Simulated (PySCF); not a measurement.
Isomers of C8H12N2.

All values: PBE0/pcSseg-1 (PySCF) at GFN2-xTB geometries, gas phase, one conformer each.

(1) Rank by dipole moment, highest first.
A. `[CH2:1]=[CH:2][c:3]1[cH:4][cH:5][n:6][n:7]1[CH:8]([CH3:9])[CH3:10]` with C1–C2–C3–C4 3°, N6–N7–C8–C9 79°
B. `[NH2:1][CH2:2][CH2:3][NH:4][c:5]1[cH:6][cH:7][cH:8][cH:9][cH:10]1` with H–N1–C2–C3 -66° and 175°, N1–C2–C3–N4 -58°, C2–C3–N4–C5 176°, C3–N4–C5–C6 -166°
C. `[CH2:1]=[CH:2][c:3]1[cH:4][n:5][n:6]([CH:7]([CH3:8])[CH3:9])[cH:10]1` with C1–C2–C3–C4 180°, N5–N6–C7–C8 61°
D. `[CH:1]#[C:2][C:3](/[CH:4]=[N:5]\[CH3:6])=[CH:7]\[N:8]([CH3:9])[CH3:10]` with C2–C3–C4–N5 11°
E. `[CH:1]#[C:2][C@@H:3]([CH2:4][C:5]#[N:6])[CH2:7][CH2:8][NH:9][CH3:10]` with C2–C3–C4–C5 71°, C2–C3–C7–C8 -178°, C3–C7–C8–N9 -50°, C7–C8–N9–C10 180°
F. `[CH2:1]=[CH:2]/[CH:3]=[N:4]\[N:5]=[C:6](/[CH:7]=[CH2:8])[CH2:9][CH3:10]` with C1–C2–C3–N4 -177°, C3–N4–N5–C6 105°, N5–C6–C7–C8 14°, N5–C6–C9–C10 -111°

(2) Rank by the lowest Hirshfeld charge on any atom, highest value first.
A. `[CH3:1][CH2:2][n:3]1[n:4][cH:5][cH:6][c:7]1[CH:8]1[CH2:9][CH2:10]1` with C1–C2–N3–N4 97°, C6–C7–C8–C9 36°
B. `[CH2:1]=[CH:2][c:3]1[cH:4][n:5][n:6]([CH:7]([CH3:8])[CH3:9])[cH:10]1` with C1–C2–C3–C4 180°, N5–N6–C7–C8 61°
C. `[CH2:1]=[CH:2]/[CH:3]=[N:4]\[N:5]=[C:6](/[CH:7]=[CH2:8])[CH2:9][CH3:10]` with C1–C2–C3–N4 -177°, C3–N4–N5–C6 105°, N5–C6–C7–C8 14°, N5–C6–C9–C10 -111°
D. `[CH3:1][c:2]1[cH:3][n:4][n:5]([CH:6]2[CH2:7][CH2:8]2)[c:9]1[CH3:10]` with N4–N5–C6–C7 78°
E. `[CH:1]#[C:2][C:3](/[CH:4]=[N:5]\[CH3:6])=[CH:7]\[N:8]([CH3:9])[CH3:10]` with C2–C3–C4–N5 11°
F. `[NH2:1][CH2:2][CH2:3][NH:4][c:5]1[cH:6][cH:7][cH:8][cH:9][cH:10]1` with H–N1–C2–C3 -66° and 175°, N1–C2–C3–N4 -58°, C2–C3–N4–C5 176°, C3–N4–C5–C6 -166°

(3) Rank by the lowest IAO charge on any atom, lowest value first.
A. `[CH:1]#[C:2][C:3](/[CH:4]=[N:5]\[CH3:6])=[CH:7]\[N:8]([CH3:9])[CH3:10]` with C2–C3–C4–N5 11°
B. `[cH:1]1[cH:2][n:3][n:4]([CH:5]2[CH2:6][CH2:7][CH2:8][CH2:9]2)[cH:10]1` with N3–N4–C5–C6 65°, N4–C5–C6–C7 -105°, C5–C6–C7–C8 -37°, C6–C7–C8–C9 44°, C7–C8–C9–C5 -34°
C. `[NH2:1][CH2:2][CH2:3][NH:4][c:5]1[cH:6][cH:7][cH:8][cH:9][cH:10]1` with H–N1–C2–C3 -66° and 175°, N1–C2–C3–N4 -58°, C2–C3–N4–C5 176°, C3–N4–C5–C6 -166° (N-phenylethylenediamine)
D. `[CH2:1]=[CH:2][c:3]1[cH:4][cH:5][n:6][n:7]1[CH:8]([CH3:9])[CH3:10]` with C1–C2–C3–C4 3°, N6–N7–C8–C9 79°

## Answers

(1) D (5.68 D), E (4.35 D), B (3.55 D), C (2.15 D), A (1.95 D), F (1.72 D).

(2) C (-0.116 e), B (-0.133 e), D (-0.145 e), A (-0.160 e), E (-0.181 e), F (-0.224 e).

(3) C (-0.578 e), D (-0.425 e), A (-0.313 e), B (-0.274 e).

All values together:

```json
{"SMILES": "Cc1ccnn1C1CCC1", "μ (D)": "2.46", "HOMO (eV)": "-6.72", "LUMO (eV)": "0.60", "lowest IAO charge (e)": "-0.435 (C)", "highest IAO charge (e)": "+0.164 (H)", "lowest Hirshfeld charge (e)": "-0.139 (N)", "highest Hirshfeld charge (e)": "+0.056 (H)"}
{"SMILES": "C#C[C@@H](CC#N)CCNC", "μ (D)": "4.35", "HOMO (eV)": "-6.87", "LUMO (eV)": "0.69", "lowest IAO charge (e)": "-0.419 (N)", "highest IAO charge (e)": "+0.235 (H)", "lowest Hirshfeld charge (e)": "-0.230 (N)", "highest Hirshfeld charge (e)": "+0.109 (H)"}
{"SMILES": "Cc1ccnnc1C(C)C", "μ (D)": "4.29", "HOMO (eV)": "-6.38", "LUMO (eV)": "-1.10", "lowest IAO charge (e)": "-0.428 (C)", "highest IAO charge (e)": "+0.164 (H)", "lowest Hirshfeld charge (e)": "-0.123 (C)", "highest Hirshfeld charge (e)": "+0.066 (C)"}
{"SMILES": "C=Cc1cnn(C(C)C)c1", "μ (D)": "2.15", "HOMO (eV)": "-6.21", "LUMO (eV)": "-0.36", "lowest IAO charge (e)": "-0.425 (C)", "highest IAO charge (e)": "+0.162 (H)", "lowest Hirshfeld charge (e)": "-0.133 (N)", "highest Hirshfeld charge (e)": "+0.061 (H)"}
{"SMILES": "c1cnn(C2CCCC2)c1", "μ (D)": "2.01", "HOMO (eV)": "-6.97", "LUMO (eV)": "0.64", "lowest IAO charge (e)": "-0.274 (C)", "highest IAO charge (e)": "+0.163 (H)", "lowest Hirshfeld charge (e)": "-0.129 (N)", "highest Hirshfeld charge (e)": "+0.060 (H)"}
{"SMILES": "C#CC(/C=N\\C)=C\\N(C)C", "μ (D)": "5.68", "HOMO (eV)": "-5.52", "LUMO (eV)": "-0.55", "lowest IAO charge (e)": "-0.313 (C)", "highest IAO charge (e)": "+0.196 (H)", "lowest Hirshfeld charge (e)": "-0.181 (N)", "highest Hirshfeld charge (e)": "+0.086 (H)"}
{"SMILES": "C=C/C=N\\N=C(/C=C)CC", "μ (D)": "1.72", "HOMO (eV)": "-6.33", "LUMO (eV)": "-1.27", "lowest IAO charge (e)": "-0.416 (C)", "highest IAO charge (e)": "+0.161 (H)", "lowest Hirshfeld charge (e)": "-0.116 (C)", "highest Hirshfeld charge (e)": "+0.066 (C)"}
{"SMILES": "Cc1cnn(C2CCC2)c1", "μ (D)": "2.01", "HOMO (eV)": "-6.59", "LUMO (eV)": "0.63", "lowest IAO charge (e)": "-0.426 (C)", "highest IAO charge (e)": "+0.159 (H)", "lowest Hirshfeld charge (e)": "-0.137 (N)", "highest Hirshfeld charge (e)": "+0.057 (H)"}
{"SMILES": "Cc1cnn(C2CC2)c1C", "μ (D)": "2.52", "HOMO (eV)": "-6.38", "LUMO (eV)": "0.69", "lowest IAO charge (e)": "-0.436 (C)", "highest IAO charge (e)": "+0.178 (H)", "lowest Hirshfeld charge (e)": "-0.145 (N)", "highest Hirshfeld charge (e)": "+0.053 (H)"}
{"SMILES": "NCCNc1ccccc1", "μ (D)": "3.55", "HOMO (eV)": "-5.48", "LUMO (eV)": "0.22", "lowest IAO charge (e)": "-0.578 (N)", "highest IAO charge (e)": "+0.264 (H)", "lowest Hirshfeld charge (e)": "-0.224 (N)", "highest Hirshfeld charge (e)": "+0.116 (H)"}
{"SMILES": "C=Cc1ccnn1C(C)C", "μ (D)": "1.95", "HOMO (eV)": "-6.39", "LUMO (eV)": "-0.84", "lowest IAO charge (e)": "-0.425 (C)", "highest IAO charge (e)": "+0.163 (H)", "lowest Hirshfeld charge (e)": "-0.129 (N)", "highest Hirshfeld charge (e)": "+0.057 (H)"}
{"SMILES": "CCn1nccc1C1CC1", "μ (D)": "2.86", "HOMO (eV)": "-6.41", "LUMO (eV)": "0.67", "lowest IAO charge (e)": "-0.426 (C)", "highest IAO charge (e)": "+0.171 (H)", "lowest Hirshfeld charge (e)": "-0.160 (N)", "highest Hirshfeld charge (e)": "+0.054 (H)"}
```

Conformers: `[CH3:1][c:2]1[cH:3][cH:4][n:5][n:6]1[CH:7]1[CH2:8][CH2:9][CH2:10]1` with N5–N6–C7–C8 -60°, N6–C7–C8–C9 132°, C7–C8–C9–C10 -14°, C8–C9–C10–C7 14°, N6–C7–C10–C9 -132°; `[CH:1]#[C:2][C@@H:3]([CH2:4][C:5]#[N:6])[CH2:7][CH2:8][NH:9][CH3:10]` with C2–C3–C4–C5 71°, C2–C3–C7–C8 -178°, C3–C7–C8–N9 -50°, C7–C8–N9–C10 180°; `[CH3:1][c:2]1[cH:3][cH:4][n:5][n:6][c:7]1[CH:8]([CH3:9])[CH3:10]` with N6–C7–C8–C9 77°; `[CH2:1]=[CH:2][c:3]1[cH:4][n:5][n:6]([CH:7]([CH3:8])[CH3:9])[cH:10]1` with C1–C2–C3–C4 180°, N5–N6–C7–C8 61°; `[cH:1]1[cH:2][n:3][n:4]([CH:5]2[CH2:6][CH2:7][CH2:8][CH2:9]2)[cH:10]1` with N3–N4–C5–C6 65°, N4–C5–C6–C7 -105°, C5–C6–C7–C8 -37°, C6–C7–C8–C9 44°, C7–C8–C9–C5 -34°; `[CH:1]#[C:2][C:3](/[CH:4]=[N:5]\[CH3:6])=[CH:7]\[N:8]([CH3:9])[CH3:10]` with C2–C3–C4–N5 11°; `[CH2:1]=[CH:2]/[CH:3]=[N:4]\[N:5]=[C:6](/[CH:7]=[CH2:8])[CH2:9][CH3:10]` with C1–C2–C3–N4 -177°, C3–N4–N5–C6 105°, N5–C6–C7–C8 14°, N5–C6–C9–C10 -111°; `[CH3:1][c:2]1[cH:3][n:4][n:5]([CH:6]2[CH2:7][CH2:8][CH2:9]2)[cH:10]1` with N4–N5–C6–C7 -51°, N5–C6–C7–C8 133°, C6–C7–C8–C9 -14°, C7–C8–C9–C6 14°, N5–C6–C9–C8 -133°; `[CH3:1][c:2]1[cH:3][n:4][n:5]([CH:6]2[CH2:7][CH2:8]2)[c:9]1[CH3:10]` with N4–N5–C6–C7 78°; `[NH2:1][CH2:2][CH2:3][NH:4][c:5]1[cH:6][cH:7][cH:8][cH:9][cH:10]1` with H–N1–C2–C3 -66° and 175°, N1–C2–C3–N4 -58°, C2–C3–N4–C5 176°, C3–N4–C5–C6 -166°; `[CH2:1]=[CH:2][c:3]1[cH:4][cH:5][n:6][n:7]1[CH:8]([CH3:9])[CH3:10]` with C1–C2–C3–C4 3°, N6–N7–C8–C9 79°; `[CH3:1][CH2:2][n:3]1[n:4][cH:5][cH:6][c:7]1[CH:8]1[CH2:9][CH2:10]1` with C1–C2–N3–N4 97°, C6–C7–C8–C9 36°.

Time and hardware: 12 timed runs behind this (PBE0/pcSseg-1 NMR shielding; inputs of 22 atoms) took 45 s to 3.1 min of wall time each (median 91 s), on one thread of various Arm Neoverse and Intel Xeon processors (where recorded). Some hosts were shared with other jobs.
